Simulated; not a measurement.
All-electron atom: Fe V in [Ar] 3d4.

Calculated with a radial shooting solver on a logarithmic mesh with Libxc functionals: Dirac Kohn-Sham, BLYP, spin-unpolarised, spherical densities, finite nucleus; open shells fill j = l - 1/2 first; Fermi nuclear charge, rms radius 3.7377 fm.

Energy parts (Ry):
total: -2537.36535
kinetic: 2573.11650
electron-nucleus: -5975.70074
Hartree: 973.62409
exchange-correlation: -108.40519

Orbitals (lengths in bohr, moments of r in powers of bohr):
orbital,occ.,eigenvalue (Ry),<1/r>
1s1/2,2,-518.9269,25.98
2s1/2,2,-64.76995,5.579
2p1/2,2,-56.48199,5.526
2p3/2,4,-55.56415,5.428
3s1/2,2,-11.17999,1.786
3p1/2,2,-8.73190,1.671
3p3/2,4,-8.61088,1.649
3d3/2,4,-4.65963,1.382
3d5/2,0,-4.64497,1.378

The highest occupied level is 3d3/2 at -63.397 eV. The electron density at the nucleus is 1.51e+04 e/bohr^3. The density falls to 0.001 e/bohr^3 at r = 2.52 bohr. For comparison, the ionisation energy in NIST's Atomic Spectra Database is 75.0 eV (semi-empirical). In exact Kohn-Sham theory the highest level is minus the ionisation energy, but local and semilocal functionals leave it too shallow, through self-interaction and a potential that decays too fast; potentials with the right tail come closer. Summed over all electrons, <r^2> = 11.08 bohr^2, which gives a Langevin (diamagnetic) susceptibility term of -8.77 x 10^-6 cm^3/mol.

Beside tabulated values, note that spin-unpolarised runs miss the spin-polarisation part of the exchange energy of open shells.

Cost: the run behind this took 0.09 s on one thread (processor not recorded).
